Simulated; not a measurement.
H3B, charge +1, doublet, at a GFN2-xTB geometry (a state made from the parent by changing its charge; the spin is typed, not shown lowest); CCSD/def2-SVP.

Starting point, a job that works:

The input:
Input:
```yaml
crystal:
  periodic: [false, false, false]
  atoms:
    - {symbol: B, position_ang: [0.03835502, 0.03398175, -0.03634696]}
    - {symbol: H, position_ang: [-1.14157844, -0.19839382, -0.05654116]}
    - {symbol: H, position_ang: [0.19951765, -0.63625243, 0.94928073]}
    - {symbol: H, position_ang: [0.75028569, 0.66473750, -0.71100478]}
basis:
  gaussian:
    orbitals: def2-SVP
total_charge: 1
magnetization: {spin_polarized: true, initial_magnetization: 1}
correlation: {method: ccsd}
```

It converges to -26.03281 Eh.

Edit:
```diff
 magnetization: {spin_polarized: true, initial_magnetization: 1}
-correlation: {method: ccsd}
+correlation: {method: ccsdt_}
```

Q: Predict the outcome of the edited job.

A: The method is typed in another program's spelling. The program stops before any SCF cycle: `Error: YAML parse error: error: line 13 column 23: unknown variant 'ccsdt_', expected one of mp2, rpa, ccsd, ccsd_t, bccd, bccd_t, ccsdt, ccsdt_q, ccsdt_q_b, ccsdtq, fci, sc_nevpt2, fic_nevpt4_sd, fic_mrcisd_q, fic_mrcisd_q_relaxed`.

Edit:
```diff
   gaussian:
-    orbitals: def2-SVP
+    orbital: def2-SVP
 total_charge: 1
```

Q: What does the program do after this edit?

A: A key is misspelt. The program stops before any SCF cycle: `Error: YAML parse error: error: line 10 column 5: unknown field 'orbital', expected one of orbitals, fitting, final_grid, nuclear_model, ghost_atoms, point_charges, symmetry_tolerance_ang, pivot_positions_ang, initial_orbitals, maximum_overlap, occupation`.

Edit:
```diff
 magnetization: {spin_polarized: true, initial_magnetization: 1}
-correlation: {method: ccsd}
+correlation: {method: ccsd, frozen_orbitals: {"B": 0}}
```

Q: Predict the outcome of the edited job.

A: frozen_orbitals names only one element. The program stops before any SCF cycle: `Error: "frozen_orbitals" has no count for H`.

Edit:
```diff
 crystal:
-  periodic: [false, false, false]
+  periodic: [true, true, true]
   atoms:
```

Q: What happens when this is run?

A: periodic was left true beside a Gaussian basis. The program stops before any SCF cycle: `Error: YAML parse error: error: line 2 column 3: crystal: missing field 'lattice' (a structure is typed as 'lattice' and 'atoms', a molecule's as 'atoms' in Å alone, or read from a run's directory, 'checkpoint')`.
